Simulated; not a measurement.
Excited configurations of the plutonium ion Pu+: one electron is placed in a higher orbital outside [Rn] 5f6. The ground configuration is [Rn] 5f6 7s1. Method: scalar-relativistic Kohn-Sham, PBEsol, spin-polarised, spherical densities, point nucleus; open shells are filled with parallel spins first (spin-orbit coupling, left out, can overturn this in heavy ions); computed with a radial shooting solver on a logarithmic mesh with Libxc functionals. Excitation = E - E(ground); binding = E(ion) - E, where the ion is the core of charge +2; n* = 2/sqrt(2 binding) in atomic units, and the quantum defect is n - n*.

outer orbital,excitation (eV),binding (eV),n*,quantum defect
6d,2.076,9.977,2.336,3.664
6f,8.486,3.566,3.906,2.094
7p,4.079,7.974,2.612,4.388
7f,9.654,2.399,4.763,2.237

The Delta-SCF ionisation energy is 12.053 eV (NIST Atomic Spectra Database: 11.5 eV, semi-empirical). Self-interaction in the functional shifts the binding energies and quantum defects, so they are the method's values and not measured ones. Open shells are spherical and high-spin; term and fine-structure splittings are not resolved. Spin-orbit splitting is averaged out at the scalar-relativistic level.

Timing: 6 timed runs behind this took 0.4 to 0.49 s of wall time each (median 0.43 s), on one thread (processor not recorded).
